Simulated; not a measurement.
The gradient vanishes at this geometry of CH2(SiH3)2 (point group Cs).

```xyz
11

C     -0.5792     0.0000    -0.5374
Si    -0.9025     0.0000     1.3065
H     -2.3616     0.0000     1.6017
H     -0.2962    -1.2063     1.9310
H     -0.2962     1.2063     1.9310
Si     1.2503     0.0000    -0.9781
H      2.0937     0.0000     0.2494
H      1.6027    -1.2072    -1.7720
H      1.6027     1.2072    -1.7720
H     -1.0570     0.8788    -0.9802
H     -1.0570    -0.8788    -0.9802
```
Charge 0, spin multiplicity 1.

Problem. A frequency calculation with PBE0/def2-TZVP, restricted follows. What does it show?

Solution. First-order saddle, 114i cm⁻¹. Vibrational wavenumbers (cm⁻¹): 114i, 153, 161, 463, 558, 584 (the lowest ones). The lowest imaginary mode moves mainly H8, H9, H7. Stepping along it and relaxing lowers the energy by 0.045 eV: the bonds are kept, in a shape that is tetrahedral (that point against this one: another conformation, H–Si–C–Si torsions 60/180° against 0/60/120/180°), and the point group is then C2v (minimum).
